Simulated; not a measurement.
The numbers below are computed, except where a source is named.
Exchange energies: the exact (Fock) value of the Kohn-Sham orbitals and density-functional approximations, as 100 (|E| - |E exact|)/|E exact|, negative where the magnitude is too small. Species: Ba [Xe] 6s2; Cd+ [Kr] 4d10 5s1; Ne [Ne]; Ba+ [Xe] 6s1; Hg2+ [Xe] 4f14 5d10. Level of theory: non-relativistic Kohn-Sham, LDA (Slater exchange, Perdew-Wang correlation), spin-polarised, spherical densities, point nucleus (a radial shooting solver on a logarithmic mesh with Libxc functionals). Every spin shell is full or empty, so the densities are truly spherical. Functionals are evaluated on that one density, not self-consistently.

functional             Ba       Cd+        Ne       Ba+      Hg2+
exact (hartree)  -188.973  -148.560  -12.0082  -188.882  -344.664
LDA                 -4.63     -4.90     -8.67     -4.64     -3.79
B88                 +0.03     +0.05     +0.47     +0.03     +0.07
PBEsol              -2.17     -2.27     -3.46     -2.18     -1.79
revPBE              -0.29     -0.26     +0.45     -0.29     -0.25
OPTX                +1.34     +1.22     +0.31     +1.34     +1.91
WC                  -0.81     -0.85     -1.41     -0.81     -0.61
AM05                -4.34     -4.56     -7.33     -4.35     -3.59
SOGGA               -2.18     -2.28     -3.52     -2.19     -1.79
revTPSS             -0.93     -0.89     +0.23     -0.93     -0.89
r2SCAN              -0.14     -0.08     +0.43     -0.14     -0.17
Tao-Mo              -0.82     -0.78     +0.56     -0.83     -0.83

Cost: 5 timed runs behind this took 0.15 to 0.41 s of wall time each (median 0.34 s), on one thread (processor not recorded).
